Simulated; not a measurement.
All-electron atom: Rg3+ in [Rn] 5f13 6d8 7s1 (not the ground configuration). Method: scalar-relativistic Kohn-Sham, BLYP, spin-polarised, spherical densities, finite nucleus; open shells are filled with parallel spins first (spin-orbit coupling, left out, can overturn this in heavy ions); Fermi nuclear charge, rms radius 6.05 fm (estimated from 0.836 A^(1/3) + 0.57 fm); computed with a radial shooting solver on a logarithmic mesh with Libxc functionals.

Radial electron density D(r) = 4 pi r^2 rho(r):

r (bohr)   D(r) (e/bohr)  spin D(r)
0.0004532          27.79    0.00159
0.0005276          32.99    0.00187
0.0006142          38.99    0.00220
0.000715           45.86    0.00256
0.0008324          53.69    0.00297
0.000969           62.51    0.00341
0.001137           72.88    0.00391
0.001324           83.74    0.00440
0.001541           95.47    0.00490
0.001794           107.9    0.00537
0.002089           120.7    0.00578
0.002432           133.5    0.00609
0.002831           145.8    0.00625
0.003295           156.7    0.00620
0.003836           165.7    0.00589
0.004466           171.9    0.00527
0.005241           174.6    0.00427
0.006102           173.4    0.00305
0.007103           168.7    0.00168
0.008269           161.4   0.000387
0.009627           153.5  -0.000492
0.01121            147.5  -0.000552
0.01305            146.4   0.000615
0.01519            152.8    0.00330
0.01768            167.4    0.00756
0.02058            188.4     0.0131
0.02396            210.8     0.0195
0.02812            228.1     0.0270
0.03274            231.7     0.0359
0.03811            221.1     0.0489
0.04437            201.8     0.0696
0.05165            186.0      0.100
0.06013            185.4      0.138
0.07               202.1      0.175
0.0815             223.8      0.205
0.09487            230.4      0.235
0.1104             211.3      0.298
0.1296             176.7      0.438
0.1509             156.8      0.625
0.1757             162.6      0.756
0.2045             177.7      0.687
0.2381             172.9      0.393
0.2771             139.3     0.0823
0.3226             98.03     0.0755
0.3756             74.70      0.522
0.4373             72.16       1.23
0.5091             73.67       1.80
0.5926             66.24       1.98
0.6954             50.95       1.80
0.8096             37.46       1.57
0.9425             28.31       1.50
1.097              22.06       1.67
1.277              16.79       1.94
1.487              12.00       2.09
1.731              7.921       1.96
2.015              4.773       1.55
2.346              2.560       1.01
2.731              1.177      0.534
3.205             0.4206      0.211
3.731             0.1236     0.0665
4.344            0.02699     0.0154
5.057           0.004151    0.00249
5.887          0.0004284   0.000268

D(r) has 5 maxima, at r = 0.00537, 0.0315, 0.0919, 0.216, 0.493 bohr, and minima at 0.0124, 0.0560, 0.157, 0.413 bohr, inside which lie 1.78, 10.50, 30.34, 62.88 electrons.

Time and hardware: the calculation behind this took 0.3 s on one thread (processor not recorded).
